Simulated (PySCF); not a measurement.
C3H5ClOSi, SMILES C1[Si@@H](C=CO1)Cl.

Geometry: B3LYP-D3(BJ)/def2-SVP. The structure was generated by enumeration; whether it is a known compound was not checked. The values are those of a single conformer.

Two levels are set side by side: PBE/def2-TZVP (PySCF) and PBE0/def2-TZVP (PySCF). Same geometry, gas phase. Differences are taken from unrounded values.

| quantity | PBE0 |
|---|---|
| orbital gap (eV) | 6.69 |
| highest occupied level (eV) | -7.12 |
| lowest empty level (eV) | -0.43 |
| dipole moment (D) | 1.58 |
| mean polarisability (bohr³) | 71.8 |

Task: What does PBE give, and how far is it from PBE0? (Estimate from the structure and the level; the computed values follow.)

Result: 
| quantity | PBE | PBE minus PBE0 |
|---|---|---|
| orbital gap (eV) | 4.56 | -2.13 |
| highest occupied level (eV) | -5.94 | 1.18 |
| lowest empty level (eV) | -1.37 | -0.95 |
| dipole moment (D) | 1.56 | -0.02 |
| mean polarisability (bohr³) | 74.3 | 2.5 |

Without exact exchange PBE keeps part of each electron's self-repulsion, which lifts occupied levels and narrows the gap. PBE's more diffuse valence density responds more strongly to a field. Differences between two approximate levels are no errors against the true value.

Rough cost on one machine, each run with all the roots and properties that it gave: PBE0 against PBE within a factor of 2.
